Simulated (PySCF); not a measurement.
A GIAO shielding run with PySCF (density fitting, non-relativistic, gas phase) on SMILES F[C@@H]([SiH3])CC[SiH2]S[SiH3], C₃H₁₃FSSi₃:

```
$ OMP_NUM_THREADS=1 python probes_run.py task.json out

{"job": {"kind": "nmr", "xc": "PBE0", "basis": "pcSseg-1"}, "charge": 0, "multiplicity": 1}
F     -2.891935    -0.484181    -1.740748
C     -2.452980     0.291423    -0.664302
Si    -3.736708     0.102060     0.752481
C     -1.044603    -0.146489    -0.287771
C     -0.043047     0.092913    -1.416772
Si     1.716701    -0.446508    -0.976316
S      2.271295     0.725492     0.744518
Si     4.319218     0.195651     1.078894
H     -2.428450     1.317162    -1.053518
H     -5.055482     0.395507     0.196760
H     -3.368787     1.050848     1.802619
H     -3.673893    -1.275926     1.236057
H     -0.739331     0.407666     0.601681
H     -1.067471    -1.208588    -0.034336
H     -0.047959     1.155213    -1.671706
H     -0.375007    -0.445236    -2.305671
H      1.798086    -1.856928    -0.602735
H      2.660534    -0.152661    -2.052090
H      4.705683     1.061818     2.177748
H      4.379089    -1.219914     1.422074
H      5.066127     0.457623    -0.145147
```

Hardware: 1 thread of an Arm Neoverse V2, shared host. The job also computes population analyses, field gradients.

Question: How large is the calculation?

Answer: 98 electrons, 229 basis functions and 1284 auxiliary functions.

Question: How long does it take, and how much memory does it need?

Answer: 59 s of wall time, with 12 SCF cycles and 4 response iterations; peak memory 1.1 GiB. Times on a shared host scatter by some tens of per cent.
